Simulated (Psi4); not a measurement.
C2H5N, charge -1, quartet, geometry from GFN2-xTB of the parent state (a state made from the parent by changing its charge; the spin is typed, not shown lowest) (a gas-phase anion, which may not be bound at this level).

The Psi4 input:
```
memory 2 GB

molecule {
-1 4
  C     1.06928149   -0.35955971    0.02087445
  N    -0.05456767    0.36781163    0.45848150
  C    -1.15607006    0.24273579   -0.36293770
  H     1.58101274    0.06926463   -0.88808148
  H     1.83344785   -0.37771953    0.81756318
  H     0.86242092   -1.43185037   -0.25794743
  H    -1.28456639   -0.70105407   -0.94261144
  H    -2.08960997    0.56762135    0.11408616
}

set basis sto-3g
set reference uhf

energy('scf')
print_variables()
```

Task: What does this run give for the <S^2>, total energy, nuclear repulsion energy?

Result: 
The <S^2> is 3.767. The total energy is -130.7323 Eh. The nuclear repulsion energy comes out as 70.7147 Eh.

A gas-phase anion may not be bound at this level; its values then depend on the basis.

These values belong to the state on which the SCF converged, which isn't shown to be the lowest.
